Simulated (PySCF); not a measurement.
# [Sm(CN)3]− at several levels of theory

Computed with PySCF 2.14.0 (density fitting, no spin-orbit coupling) at the geometry relaxed with PBE0:

```xyz
7
[Sm(CN)3]− (singlet in the valence; each metal's 4f electrons, 6 of them, lie in its core potential, out of spins and levels)
Sm    0.0000    0.0000    0.0000
C     2.6436    0.0000    0.0000
N     3.8131    0.0000    0.0000
C    -1.3218    2.2894    0.0000
N    -1.9065    3.3022    0.0000
C    -1.3218   -2.2894    0.0000
N    -1.9066   -3.3022    0.0000
```

```tsv
level	basis	state	HOMO (eV)	gap (eV)	charge on Sm1 (e)	population of f-type functions on Sm1 (polarisation alone where 4f lies in the core)	dipole about the centre of mass (D)	largest force component (eV/Å)
PBE0	Sm lcecp-0-SVP with ECP52, C def2-SVP, N def2-SVP	singlet	–	–	0.82	0.02	0.00	0.01
PBE	the same	singlet	–	–	0.63	0.01	0.00	1.49
B3LYP	the same	singlet	–	–	0.73	0.01	0.00	0.16
```

In the lcecp rows the 4f levels are missing from HOMO and gap, and the state counts the valence alone.

Charges are Mulliken's, which hang on the basis. The relaxation used the grid (50, 194), these runs (75, 302) or, all-electron (x2c bases, spin-free X2C Hamiltonian), (99, 590).

Task: What does PBE0 with Sm lcecp-0-TZVP with ECP52, C def2-TZVP, N def2-TZVP give here?

Result: state singlet, charge on Sm1 (e) 1.32, population of f-type functions on Sm1 (polarisation alone where 4f lies in the core) 0.02, dipole about the centre of mass (D) 0.00, largest force component (eV/Å) 0.88. Time: 37 s on 2 threads of Arm Neoverse N1, with other jobs on the host, from free ions and atoms.

An lcecp potential fixes the number of 4f electrons, so in runs with it no electron can move into or out of that shell.
